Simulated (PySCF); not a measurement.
**Does the structure fit the spectrum?**

A compound C₅H₇NO₂Si gives the data below (simulated from a calculation) and was assigned the structure `C=NC1=CCOC(=O)[SiH2]1`.

¹³C{¹H} NMR (computed): δ 170.7 (C), 168.8 (C), 151.4 (CH2), 94.1 (CH), 43.8 (CH2).

¹H NMR (500 MHz, computed): δ 7.64 (d, 1H), 7.08 (d, 1H), 5.47 (m, 2H), 4.50 (t, 1H), 3.27 (s, 2H).

PySCF 2.14 calculation with GIAO PBE0/pcSseg-1 shieldings and structure optimised with GFN2-xTB; rapidly exchanging positions averaged, one computed conformer, non-relativistic, gas phase.

Referencing at the same level of theory: ¹H and ¹³C against TMS.

Task: Compare with the shifts computed for the proposed structure, pairing carbons in order of shift.

Result: Structure with atom numbers: `[CH2:1]=[N:2][C:3]1=[CH:4][CH2:5][O:6][C:7](=[O:8])[SiH2:9]1` (H(Xn): hydrogen on atom n).

```
atom  computed for proposal  given list  difference
  C7                  186.2       170.7       +15.5
  C3                  162.7       168.8        -6.1
  C1                  148.1       151.4        -3.3
  C4                  117.8        94.1       +23.7
  C5                   66.8        43.8       +23.0
```

The rms difference is 16.6 ppm and the largest +23.7 ppm at C4 (alkene CH). The proposal doesn't fit.

Task: Which isomer fits?

Result: `[SiH2]1C=C(N=C)CC(=O)O1`.

1. Carbon types of the structure: 2 × C, 1 × CH, 2 × CH2, leaving 2 H on heteroatoms.
2. δC 170.7: fully substituted alkene carbon.
3. δC 168.8: carbonyl carbon.
4. δC 151.4: C=N carbon.
5. δC 94.1: alkene CH.

The data come from this structure; uniqueness wasn't tested.

Shifts are as computed. Against solution values, carbons near 30 ppm lie about +3 ppm off and those near 130 ppm about +5 ppm. Of 1309 compounds with measured shifts, 239 miss one by over three times the rms of a fit or turn the order of signals round; such compounds aren't used in these exercises. Multiplicities follow the n + 1 count of equivalent neighbours, as no J values were calculated; m marks all less simple cases, F and P coupling included.

Cost: of two timed runs behind this (PBE0/pcSseg-1 NMR shielding; inputs of 16 atoms), the shorter took 30 s of wall time and the longer 38 s, on one thread of Arm Neoverse V2. The hosts were shared with other jobs, which can slow a run.
